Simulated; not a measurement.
Reactions of `B[SiH](S)[SiH2]C`.

Computed with an electronic-structure code on PBE0-D4/def2-TZVP structures; ΔE is electronic, products minus reactants. CCSD(T)/CBS is the MP2 limit (def2-TZVPP, def2-QZVPP) plus CCSD(T) − MP2 in def2-TZVPP, frozen cores. This one scheme is used for every species. def2 core potentials past Kr. For Sn outer-core shells are correlated without core-valence functions, which leaves a few kJ/mol of doubt a bond. Each species was taken in one conformer, which may not be the lowest.

Q: Order these by ΔE at CCSD(T)/CBS, lowest first. (An estimate is asked.)
A. `B[SiH](S)[SiH2]C` → `BC([SiH3])S[SiH3]`
B. `B[SiH](S)[SiH2]C` → `BC[SiH2]S[SiH3]`
C. `B[SiH](S)[SiH2]C` → `BS[SiH2][SiH2]C`
D. `B[SiH](S)[SiH2]C` + `[CH3][SnH3]` → `B[SiH](C)S` + `C[SiH2][SnH3]`
E. `B[SiH](S)[SiH2]C` + `BC(=C)S` → `B[SiH](B)[SiH2]C` + `C=C(S)S`
F. `B[SiH](S)[SiH2]C` + `COB(N)F` → `C[SiH2]OB(N)F` + `B[SiH](C)S`
G. `B[SiH](S)[SiH2]C` → `B[SiH2]C` + `[SiH]S`
H. `B[SiH](S)[SiH2]C` + BH₃ → `B[SiH](B)[SiH2]C` + H₂S

A: F (-1.98 eV), C (-1.15 eV), B (-1.04 eV), D (-0.38 eV), A (+0.26 eV), H (+0.56 eV), E (+1.36 eV), G (+1.80 eV).

Largest T1 diagnostic: 0.016, for `[SiH]S`.

Wall times of runs on species here: PBE0-D4/def2-TZVP vibrational analysis (9 runs), 2.9 s to 5.8 min each. They ran on 2 to 4 threads of various Arm Neoverse processors (where recorded). Some shared hosts; development build.
